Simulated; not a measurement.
Zn III, 28 electrons, occupied as [Ar] 3d10.

All-electron calculation, scalar-relativistic Kohn-Sham, LDA (Slater exchange, VWN5 correlation), spin-polarised, spherical densities, point nucleus. Program: a radial shooting solver on a logarithmic mesh with Libxc functionals.

Energy parts (hartree):
part                       energy
total                 -1792.26877
kinetic                1820.09390
electron-nucleus      -4300.38540
Hartree                 756.34159
exchange-correlation    -68.31886

Orbitals (lengths in bohr, moments of r in powers of bohr; <r^-3> diverges for s and p1/2):
| orbital | occ. | eigenvalue (hartree) | <r^-3> | <r^2> | <r^4> | <r> |
|---|---|---|---|---|---|---|
| 1s | 2 | -350.1597 | - | 0.003415 | 0.00002998 | 0.05038 |
| 2s | 2 | -43.24582 | - | 0.06059 | 0.006372 | 0.2266 |
| 2p | 6 | -37.63510 | 793.6 | 0.04830 | 0.004709 | 0.1984 |
| 3s | 2 | -5.49811 | - | 0.5395 | 0.4757 | 0.6830 |
| 3p | 6 | -3.83181 | 103.0 | 0.6040 | 0.6476 | 0.7147 |
| 3d | 10 | -1.14779 | 9.664 | 1.019 | 2.736 | 0.8799 |

The highest occupied level is 3d at -31.233 eV. Summed over all electrons, <r^2> = 15.31 bohr^2, which gives a Langevin (diamagnetic) susceptibility term of -12.1 x 10^-6 cm^3/mol. The density falls to 0.001 e/bohr^3 at r = 2.88 bohr. For comparison, the ionisation energy in NIST's Atomic Spectra Database is 39.723 eV (measured). In exact Kohn-Sham theory the highest level is minus the ionisation energy, but local and semilocal functionals leave it too shallow, through self-interaction and a potential that decays too fast; potentials with the right tail come closer.

Time and hardware: the run behind this took 0.16 s (wall time) on one thread (processor not recorded).
